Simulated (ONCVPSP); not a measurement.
# Scattering properties, ONCV potential for Am

ONCVPSP 4.0.1 input, shortened (lines: element, Z, core and valence counts, functional; n l f; lmax; l rc ep ncon nbas qcut; lloc lpopt rc5 dvloc0; l nproj debl; icmod fcfact rcfact), PBE, scalar-relativistic:

```
  Am 95.00   13    4        4      upf
    1    0    2.00
    2    0    2.00
    2    1    6.00
    3    0    2.00
    3    1    6.00
    3    2   10.00
    4    0    2.00
    4    1    6.00
    4    2   10.00
    4    3   14.00
    5    0    2.00
    5    1    6.00
    5    2   10.00
    5    3    7.00
    6    0    2.00
    6    1    6.00
    7    0    2.00
    3
    0    1.95    0.00    5    8    4.70
    1    2.40    0.00    5    8    6.00
    2    2.25    0.38    4    9    5.00
    3    1.65    0.00    3    8   12.00
    4    5    1.50    4.00
    0    3    0.50
    1    2    2.80
    2    1    2.80
    3    2    1.50
    0    0.00    0.00
```

In the d channel the program set the typed energies aside and used 0.050 Ha.

The phase is arctan(r·R′/R) of the radial function R(r), unwrapped; energies in Ha, scanned from -3 to 5 Ha. A pole is an energy at which the radial function vanishes at the test radius. The pseudo phase is shifted by a multiple of π to meet the all-electron one at the reference energy, and phase errors are pseudo minus all-electron; the curves can meet again beyond the range given. Levels narrower than the energy grid can be missing from the lists of poles.

Q: For each channel, where are the poles, and over which energies does the pseudopotential scatter like the atom?

A:

```
channel  radius (bohr)  reference energy (Ha)  poles, all-electron  poles, pseudo  unbroken range about the reference energy with phases within 0.05 rad  phase error 1 Ha above the reference energy (rad)
      s           1.98                  -0.14                -1.28          -1.28                                                        the whole range                                             +0.000
      p           2.44                  -0.84          -0.45, 4.23    -0.45, 4.19                                                        the whole range                                             -0.000
      d           2.28                   0.05                 1.48     1.35, 4.45                                                              below 1.7                                             -0.014
      f           1.67                  -0.09                 0.65           0.65                                                        the whole range                                             +0.000
```

Phases in the d channel:

| E (Ha) | all-electron | pseudo |
| --- | --- | --- |
| -2.98 | 1.339 | 1.335 |
| -2.76 | 1.325 | 1.322 |
| -2.54 | 1.310 | 1.306 |
| -2.32 | 1.292 | 1.288 |
| -2.10 | 1.270 | 1.266 |
| -1.88 | 1.243 | 1.238 |
| -1.66 | 1.208 | 1.203 |
| -1.44 | 1.162 | 1.157 |
| -1.22 | 1.099 | 1.092 |
| -1.00 | 1.004 | 0.996 |
| -0.78 | 0.852 | 0.842 |
| -0.56 | 0.582 | 0.571 |
| -0.34 | 0.098 | 0.089 |
| -0.12 | -0.514 | -0.515 |
| 0.10 | -0.943 | -0.943 |
| 0.32 | -1.179 | -1.181 |
| 0.54 | -1.317 | -1.322 |
| 0.76 | -1.407 | -1.415 |
| 0.98 | -1.470 | -1.483 |
| 1.20 | -1.520 | -1.538 |
| 1.42 | -1.561 | -1.587 |
| 1.64 | -1.597 | -1.636 |
| 1.86 | -1.631 | -1.692 |
| 2.08 | -1.665 | -1.767 |
| 2.30 | -1.702 | -1.891 |
| 2.52 | -1.745 | -2.175 |
| 2.74 | -1.798 | -3.109 |
| 2.96 | -1.871 | -4.091 |
| 3.18 | -1.981 | -4.390 |
| 3.40 | -2.173 | -4.513 |
| 3.62 | -2.557 | -4.582 |
| 3.84 | -3.253 | -4.628 |
| 4.06 | -3.869 | -4.663 |
| 4.28 | -4.179 | -4.692 |
| 4.50 | -4.338 | -4.718 |
| 4.72 | -4.431 | -4.742 |
| 4.94 | -4.492 | -4.767 |

The ONCVPSP run behind this took 7.6 s of wall time on one thread (processor not recorded).
